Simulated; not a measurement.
One start relaxed at several levels (unnamed code in def2-TZVP with def2 ECPs; the program runs unrestricted): [OsO]+, multiplicity 6.

```xyz
2

Os     0.0238     0.0326    -0.9468
O     -0.0238    -0.0326     0.9468
```
Charge +1, spin multiplicity 6.

Bonds are judged by distance (1.2 times the sum of covalent radii, 1.32 for bridging hydrogen, 1.5 where pieces are held stiffly; atoms across a flat four-ring of two O, N, S or halogen bridges, and doubly bridged s-block atoms, are not joined).

The multiplicity alone is fixed; the levels may sit in different spatial states. CCSD(T) was run as well and is left out as doubtful (T1 = 0.062).

```tsv
level	first stationary point	lowering from it (kcal/mol)	final structure	point group	O–Os bonds (Å)	lowest mode (cm⁻¹)	rough cost (core-s, shared machine)
PBE	minimum	0.0	same bonds	C∞v	1.735	915	40
r2SCAN	minimum	0.0	same bonds	C∞v	1.722	952	70
B3LYP (VWN5)	minimum	0.0	same bonds	C∞v	1.733	922	50
PBE0	minimum	0.0	same bonds	C∞v	1.715	963	40
```

No other multiplicity that converged ends lower. At the end point <S²> = 8.76. Spin–orbit coupling is left out, which matters for heavy atoms.
